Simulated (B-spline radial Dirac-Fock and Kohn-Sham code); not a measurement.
**Run log: Cm⁺**

ΔSCF core binding energies without Breit or QED terms, calculated with a radial atomic solver. Keys: rel is the Hamiltonian (dirac, or spin-free x2c and nr, where L3 and M5 stand for the whole 2p and 3d shells), method is hf or an exchange,correlation pair (spin-unpolarised, also for the hole states), nuc the nuclear model, radius_factor scales its radius, rmax is the box in bohr, h the logarithmic mesh step, order the B-spline order, points the quadrature points per cell, c_factor scales the speed of light, and damp, ndamp, maxit and tol steer the iteration. The run stops when the commutator error falls below 10·tol·max(1, Z/10), or the numerical noise floor, and the energy has settled to about 1e-8 Ha; the virial ratio is −V/T.

Input (task.json):

```json
{"items": [{"Z": 96, "q": 1, "cfg": [[1, 0, 2], [2, 0, 2], [2, 1, 6], [3, 0, 2], [3, 1, 6], [3, 2, 10], [4, 0, 2], [4, 1, 6], [4, 2, 10], [4, 3, 14], [5, 0, 2], [5, 1, 6], [5, 2, 10], [5, 3, 7], [6, 0, 2], [6, 1, 6], [7, 0, 2]], "A": 247, "rrms": 5.8153, "do": "settings", "holes": ["K", "L3", "M5"],
  "settings": [{"rel": "dirac", "method": "wc,pbe", "nuc": "fermi", "radius_factor": 1.0, "rmax": 45.0, "h": 0.3, "order": 8, "points": 10, "c_factor": 1.0, "maxit": 60, "damp": 0.5, "ndamp": 3, "tol": 1e-08}]}]}
```

Command: `python xray2_run.py task.json out`

Ground-state iterations:

```
iter   energy (Ha)        error
   1   -31315.89092450  4.04e+00
   2   -31326.96592069  7.80e-01
   3   -31336.60032492  1.86e-01
   4   -31337.25700630  6.52e-02
   5   -31337.32762082  3.57e-02
   6   -31337.34509892  6.84e-03
   7   -31337.34519444  5.24e-03
   8   -31337.34585051  8.94e-04
   9   -31337.34587003  4.18e-05
  10   -31337.34587006  1.34e-06
  11   -31337.34587006  1.94e-07
```

The ground state converged in 11 iterations, with total energy -31337.34587 Ha, virial ratio 1.79829 and highest orbital energy -10.56 eV. ΔSCF binding energies: K (1s) 129188.9 eV, L3 (2p3/2) 18994.6 eV, M5 (3d5/2) 4005.3 eV.
